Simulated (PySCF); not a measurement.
**Removing an electron from `C[B@@H-]([NH3+])C#N`**

Species: C2H7BN2.
Cartesian coordinates in Å at the PBE0-D3(BJ)/def2-SVP level; atoms count from 1:
```
atom  x, y, z in Å
C1     1.4839   -0.1942    0.3514
B2     0.1485    0.2933   -0.3993
N3    -1.1042   -0.6148    0.1421
C4    -0.2875    1.7767   -0.0472
N5    -0.6445    2.8429    0.2423
H6     1.7315   -1.2468    0.1290
H7     1.4370   -0.0810    1.4490
H8     2.3421    0.4065    0.0128
H9     0.1554    0.1198   -1.6107
H10   -1.9831   -0.3385   -0.2990
H11   -1.2188   -0.5157    1.1534
H12   -0.9403   -1.6017   -0.0617
```

Level: PBE0/def2-SVPD (PySCF). Frontier orbitals with their largest atomic shares (Löwdin; up to four atoms above 4 %):

| orbital | ε (eV) | main atoms |
| --- | --- | --- |
| HOMO−3 | -9.52 | N5 30 %, C4 24 %, C1 15 %, B2 14 % |
| HOMO−2 | -9.20 | N5 54 %, C4 26 %, B2 8 %, C1 4 % |
| HOMO−1 | -8.69 | N5 40 %, C4 29 %, B2 10 %, C1 9 % |
| HOMO | -8.11 | ? |
| LUMO | -0.67 | B2 21 %, H12 18 %, N3 16 %, H10 14 % |
| LUMO+1 | 0.85 | B2 17 %, C1 14 %, N5 13 %, H6 11 % |
| LUMO+2 | 1.11 | H12 16 %, C4 16 %, H11 15 %, N3 15 % |

What vertical ionisation energy does ΔSCF give, and how far is −ε(HOMO) from it?

ΔSCF: 10.24 eV (988 kJ/mol; threshold wavelength 121 nm); ⟨S²⟩ of the doublet left behind is 0.763, against 0.75 for a pure doublet. −ε(HOMO) is 8.11 eV, 2.13 eV below it. In exact Kohn–Sham theory the two would be equal; PBE0 (global hybrid, 25 % exact exchange) falls short of its own ΔSCF value by 21 %. Holes in the HOMO−1 and HOMO−2 were tried too where these lie within 1.2 eV of the HOMO; the lowest converged state counts.

On which atoms does the HOMO lie?

N5 (cyano nitrogen) 26 %, B2 (four-coordinate boron) 20 %, C4 (cyano carbon) 19 %, H9 (B–H hydrogen) 14 %, so no atom holds as much as 40 %. The HOMO−1 lies 0.58 eV lower.

What total energies stand behind the ΔSCF value?

E(N) = -214.40066 Eh and E(N − 1) = -214.02452 Eh at the same geometry, 0.37614 Eh apart.

How many of the 10 lowest singlet excitations (vertical TDDFT, same level) lie below the ionisation energy?

All 10; they run from 6.31 to 8.29 eV.

Geometry: PBE0-D3(BJ)/def2-SVP; no solvent, vibrations or thermal averaging.

Time and hardware: the TDDFT PBE0/def2-SVPD run behind this (12 atoms in its input) took 63 s on one thread (processor not recorded).
